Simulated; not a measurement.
Geometry optimisation, UKS PBE/def2-SVP.

Input file:

```yaml
crystal:
  periodic: [false, false, false]
  atoms:
    - { symbol: Ta, position_ang: [0.0, 0.0, 0.0] }
    - { symbol: F, position_ang: [2.18, 0.0, 0.0] }
    - { symbol: Cl, position_ang: [0.0, 0.0, 2.47] }
    - { symbol: "N", position_ang: [0.0, 0.0, -2.16] }
    - { symbol: H, position_ang: [-0.6116, -0.6845, -2.69] }
    - { symbol: H, position_ang: [0.6116, 0.6845, -2.69] }
    - { symbol: "N", position_ang: [-1.08, 1.8706, 0.0] }
    - { symbol: H, position_ang: [-1.6414, 2.1584, 0.8518] }
    - { symbol: H, position_ang: [-1.0486, 2.5007, -0.8518] }
    - { symbol: F, position_ang: [-0.965, -1.6714, 0.0] }
    - { symbol: F, position_ang: [3.62, 0.0, 0.0] }
magnetization:
  spin_polarized: true
  initial_magnetization: 1
basis:
  gaussian: { orbitals: def2-SVP }
hamiltonian:
  xc: pbe
relax:
  f_tol: 0.15
  max_steps: 25
  restrain:
    - { distance: [1, 10], at: 1.14, k: 30.0 }
    - { distance: [0, 1], at: 3.13, k: 30.0 }
```

Launched with:

```bash
$ dft run input.yaml --threads 4 --pin off --max-ram 5120MiB --backend cpu --events-out ev --progress --plain --runs-dir out
```

**Question.** Where does it end, and by what steps?

**Answer.** It did not converge within its limit. The restraints hold the end off the free minimum; the threshold counts their pulls, which the force column leaves out. Restrained pairs: F2–F11 (1.44 → 1.36 Å), Ta1–F2 (2.18 → 3.13 Å). After 24 steps the energy has fallen by 0.058 eV (the restraints' own energy left out); H6 moved furthest, 1.22 Å. The start is strongly strained (largest force component 12 eV/Å), so its close contacts needn't be bonds.

```
step  energy less start (eV)  largest force component (eV/Å)  accepted
   0                  0.0000                          11.611       yes
   1                  0.4213                           9.045       yes
   2                  1.2206                           8.661       yes
   3                  0.5384                           5.779       yes
   4                  0.4370                           6.181       yes
   5                  0.3617                           6.153       yes
   6                  0.2518                           5.846       yes
   7                 -0.0388                           5.016        no
   8                  0.2421                           6.230       yes
   9                  0.1948                           6.250       yes
  10                  0.1884                           6.500       yes
  11                  0.0820                           6.307       yes
  12                  0.0927                           6.647       yes
  13                  0.0104                           6.251       yes
  14                  0.0198                           6.376       yes
  15                  0.0046                           6.352       yes
  16                  0.0073                           6.019       yes
  17                 -0.0418                           5.757       yes
  18                 -0.0026                           5.931       yes
  19                 -0.0384                           5.823       yes
  20                 -0.0268                           5.899       yes
  21                  0.0291                           6.086       yes
  22                  0.0442                           6.190       yes
  23                 -0.0011                           6.022       yes
  24                 -0.0584                           5.861       yes
```

```xyz
11
Properties=species:S:1:pos:R:3
Ta -0.507 0.050 0.102
F 2.596 -0.222 -0.209
Cl 0.562 0.273 2.176
N 0.266 0.178 -1.709
H -0.273 0.430 -2.550
H 1.231 -0.073 -1.959
N -1.556 1.708 -0.130
H -2.439 1.926 0.348
H -1.243 2.537 -0.662
F -1.467 -1.599 0.106
F 3.894 -0.350 -0.583
```

Run time: 77 s on 4 threads of Arm Neoverse V2, on a shared host, peak memory 0.27 GiB.
